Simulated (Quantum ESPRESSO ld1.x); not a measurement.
Results of a calculation; reference values are marked as such.
All-electron atom: Es in [Rn] 5f10 7s2 7p1 (not the ground configuration). Level of theory: Dirac Kohn-Sham, PBE, spin-unpolarised, spherical densities, point nucleus; open shells fill j = l - 1/2 first (ld1.x of Quantum ESPRESSO 7.5).

Radial electron density D(r) = 4 pi r^2 rho(r):

```
   r/bohr * D(r) (the largest magnitude, 195, reaches the edge; | marks zero)
0.0008392 |       *
0.0009927 |         *
 0.001165 |           *
 0.001378 |             *
  0.00163 |                *
 0.001928 |                    *
 0.002281 |                       *
 0.002698 |                           *
 0.003192 |                               *
 0.003776 |                                   *
 0.004467 |                                       *
 0.005242 |                                         *
 0.006201 |                                            *
 0.007335 |                                            *
 0.008677 |                                            *
  0.01026 |                                           *
  0.01214 |                                        *
  0.01436 |                                       *
  0.01699 |                                      *
   0.0201 |                                        *
  0.02359 |                                            *
   0.0279 |                                                 *
    0.033 |                                                     *
  0.03904 |                                                      *
  0.04618 |                                                   *
  0.05463 |                                               *
  0.06463 |                                            *
  0.07645 |                                              *
  0.09044 |                                                   *
   0.1061 |                                                     *
   0.1255 |                                                  *
   0.1485 |                                         *
   0.1757 |                                   *
   0.2078 |                                   *
   0.2458 |                                       *
   0.2908 |                                     *
    0.344 |                            *
   0.4069 |                   *
   0.4775 |              *
   0.5649 |             *
   0.6682 |            *
   0.7905 |          *
   0.9351 |       *
    1.106 |     *
    1.308 |   *
    1.548 |  *
    1.831 | *
    2.149 |*
    2.542 |*
    3.007 *
    3.557 *
    4.208 *
    4.977 *
    5.888 *
    6.965 *
    8.239 *
    9.669 *
    11.44 *
    13.53 *
```

D(r) has 4 maxima, at r = 0.00757, 0.0378, 0.106, 0.258 bohr, and minima at 0.0162, 0.0662, 0.186 bohr, inside which lie 2.11, 10.77, 30.19 electrons.

Run time: the run behind this took 1.1 s of wall time on one thread (processor not recorded).
